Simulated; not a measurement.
Po XIV, configuration [Xe] 4f14 5d3. Method: Dirac Kohn-Sham, BLYP, spin-unpolarised, spherical densities, finite nucleus; open shells fill j = l - 1/2 first; Fermi nuclear charge, rms radius 5.5628 fm; computed with a radial shooting solver on a logarithmic mesh with Libxc functionals.

Normalised radial functions P(r) = r R(r) (large component), r in bohr:

```
   r/bohr * 4f7/2, o 5d3/2, + 6s1/2 (the largest magnitude, 1.58, reaches the edge; | marks zero, & curves that meet)
0.0006898                             &+
0.0007903                             &+
0.0009127                             &+
 0.001054                             &+
 0.001217                             &+
 0.001395                             &+
 0.001611                             &+
  0.00186                             & +
 0.002148                             & +
 0.002461                             & +
 0.002842                             & +
 0.003283                             & +
 0.003761                             & +
 0.004343                             & +
 0.005016                             & +
 0.005793                             & +
 0.006637                             & +
 0.007665                             & +
 0.008852                             & +
  0.01022                             & +
  0.01171                             & +
  0.01353                             &+
  0.01562                             &+
  0.01804                             &o
  0.02067                            +*o
  0.02387                           + *o
  0.02757                           + * o
  0.03158                          +  * o
  0.03648                         +   *  o
  0.04212                         +   *  o
  0.04865                          +  |*  o
  0.05574                          +  |*   o
  0.06437                            +| *   o
  0.07434                             +  *   o
  0.08585                             | + *   o
  0.09836                             |   +*  o
   0.1136                             |    + o*
   0.1312                             |    +o   *
   0.1503                             |  o+        *
   0.1736                             o +             *
   0.2005                         o + |                   *
   0.2315                      o +    |                      *
   0.2652                   o  +      |                        *
   0.3063                  o   +      |                          *
   0.3538                   o    +    |                          *
   0.4086                      o      +                         *
   0.4681                           o |   +                  *
   0.5406                             |    o   +          *
   0.6243                             |          &    *
    0.721                             |        +  *    o
    0.826                             |   +   *           o
    0.954                          +  |    *              o
    1.102                   +         |  *              o
    1.262             +               | *            o
    1.458           +                 |*        o
    1.684             +               *     o
    1.944                 +           *  o
    2.228                     +       * o
    2.572                         +   *o
    2.971                           + &
    3.431                            +&
    3.931                             &
     4.54                             &
```

4f7/2: eigenvalue -405.74 eV, 0 radial nodes, <r> = 0.427 bohr, 90 % of the charge inside 0.670 bohr. 5d3/2: eigenvalue -246.75 eV, 2 radial nodes at r = 0.174, 0.487 bohr, <r> = 0.987 bohr, 90 % of the charge inside 1.42 bohr. 6s1/2 (empty): eigenvalue -191.11 eV, 5 radial nodes at r = 0.0180, 0.0727, 0.187, 0.414, 0.902 bohr, <r> = 1.49 bohr, 90 % of the charge inside 2.06 bohr.

The run behind this took 0.14 s on one thread (processor not recorded).
